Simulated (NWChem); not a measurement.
|  | SMILES | formula | geometry optimised at |
|---|---|---|---|
| A | C=[C]([GeH3])F | C2H5FGe | PBE0/def2-SVP |
| B | [OH][Pb][I] | PbHOI, singlet | PBE0/def2-SVP |
| C | c1cscn1 | C3H3NS | PBE0/def2-SVP |
| D | O1CO[SiH]1N | CH5NO2Si | PBE-D3(BJ)/def2-SVP |

Problem. Rank by dipole moment, lowest first, as NWChem gives it at PW91/def2-SVP; def2 core potentials past Kr. Flexible species stand in one conformer each, which need not be the lowest.

Solution. A (1.04 D), C (1.50 D), D (2.14 D), B (4.65 D)
